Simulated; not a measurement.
The numbers below are computed, except where a source is named.
Fl, 114 electrons, occupied as [Rn] 5f14 6d10 7s2 7p2 (a chosen configuration; the ground configuration is not known).

Code: a radial shooting solver on a logarithmic mesh with Libxc functionals. Model: scalar-relativistic Kohn-Sham, SCAN, spin-polarised, spherical densities, finite nucleus; open shells are filled with parallel spins first (spin-orbit coupling, left out, can overturn this in heavy ions); meta-GGA in the generalised Kohn-Sham scheme; Fermi nuclear charge, rms radius 6.1 fm (estimated from 0.836 A^(1/3) + 0.57 fm).

Energy parts (eV):
total: -1339841.65
kinetic: 1802621.81
electron-nucleus: -3596858.95
Hartree: 473637.92
exchange-correlation: -19242.42

Orbitals (lengths in bohr, moments of r in powers of bohr; r(max) is where P^2 peaks):
1s up: occ. 1; eigenvalue (eV) -202018.3; <r^2> 0.0001318; r(max) 0.005005
1s down: occ. 1; eigenvalue (eV) -202018.3; <r^2> 0.0001318; r(max) 0.005005
2s up: occ. 1; eigenvalue (eV) -41550.56; <r^2> 0.001909; r(max) 0.03305
2s down: occ. 1; eigenvalue (eV) -41550.56; <r^2> 0.001909; r(max) 0.03305
2p up: occ. 3; eigenvalue (eV) -30789.77; <r^2> 0.002034; r(max) 0.03106
2p down: occ. 3; eigenvalue (eV) -30789.76; <r^2> 0.002034; r(max) 0.03106
3s up: occ. 1; eigenvalue (eV) -11206.93; <r^2> 0.01248; r(max) 0.09608
3s down: occ. 1; eigenvalue (eV) -11206.92; <r^2> 0.01248; r(max) 0.09608
3p up: occ. 3; eigenvalue (eV) -8338.614; <r^2> 0.01525; r(max) 0.1053
3p down: occ. 3; eigenvalue (eV) -8338.602; <r^2> 0.01525; r(max) 0.1053
3d up: occ. 5; eigenvalue (eV) -6658.725; <r^2> 0.01311; r(max) 0.08761
3d down: occ. 5; eigenvalue (eV) -6658.715; <r^2> 0.01311; r(max) 0.08761
4s up: occ. 1; eigenvalue (eV) -3241.866; <r^2> 0.05573; r(max) 0.2134
4s down: occ. 1; eigenvalue (eV) -3241.856; <r^2> 0.05573; r(max) 0.2134
4p up: occ. 3; eigenvalue (eV) -2313.834; <r^2> 0.07143; r(max) 0.2403
4p down: occ. 3; eigenvalue (eV) -2313.827; <r^2> 0.07143; r(max) 0.2403
4d up: occ. 5; eigenvalue (eV) -1672.531; <r^2> 0.07727; r(max) 0.2433
4d down: occ. 5; eigenvalue (eV) -1672.522; <r^2> 0.07727; r(max) 0.2433
4f up: occ. 7; eigenvalue (eV) -1087.539; <r^2> 0.06962; r(max) 0.2051
4f down: occ. 7; eigenvalue (eV) -1087.528; <r^2> 0.06962; r(max) 0.2051
5s down: occ. 1; eigenvalue (eV) -857.9069; <r^2> 0.2143; r(max) 0.4246
5s up: occ. 1; eigenvalue (eV) -857.8954; <r^2> 0.2143; r(max) 0.4246
5p down: occ. 3; eigenvalue (eV) -549.2153; <r^2> 0.2890; r(max) 0.4891
5p up: occ. 3; eigenvalue (eV) -549.1711; <r^2> 0.2890; r(max) 0.4891
5d down: occ. 5; eigenvalue (eV) -313.4015; <r^2> 0.3685; r(max) 0.5364
5d up: occ. 5; eigenvalue (eV) -313.3634; <r^2> 0.3685; r(max) 0.5363
6s down: occ. 1; eigenvalue (eV) -161.6600; <r^2> 0.8767; r(max) 0.8372
6s up: occ. 1; eigenvalue (eV) -161.4638; <r^2> 0.8736; r(max) 0.8371
5f up: occ. 7; eigenvalue (eV) -98.9476; <r^2> 0.5230; r(max) 0.5870
5f down: occ. 7; eigenvalue (eV) -98.9288; <r^2> 0.5232; r(max) 0.5869
6p down: occ. 3; eigenvalue (eV) -77.9521; <r^2> 1.376; r(max) 1.018
6p up: occ. 3; eigenvalue (eV) -77.5486; <r^2> 1.373; r(max) 1.016
6d down: occ. 5; eigenvalue (eV) -17.4191; <r^2> 2.696; r(max) 1.287
6d up: occ. 5; eigenvalue (eV) -17.3891; <r^2> 2.775; r(max) 1.293
7s up: occ. 1; eigenvalue (eV) -15.7051; <r^2> 5.424; r(max) 1.903
7s down: occ. 1; eigenvalue (eV) -15.1518; <r^2> 5.229; r(max) 1.897
7p up: occ. 2; eigenvalue (eV) -3.7899; <r^2> 14.49; r(max) 2.857

The highest occupied level is 7p up at -3.790 eV. The spin density at the nucleus is -124.4 e/bohr^3 (1s -1.9, 2s 0.9, 3s 1.8, 4s 2.1, 5s 9.7, 6s 44.9, 7s -181.9). The electron density at the nucleus is 4.885e+07 e/bohr^3 (large components only).

Run on one thread of a shared host, so times are rough (Arm Neoverse N1): 0.46 s of CPU time, 0.46 s wall, 12 iterations on 2440 mesh points.
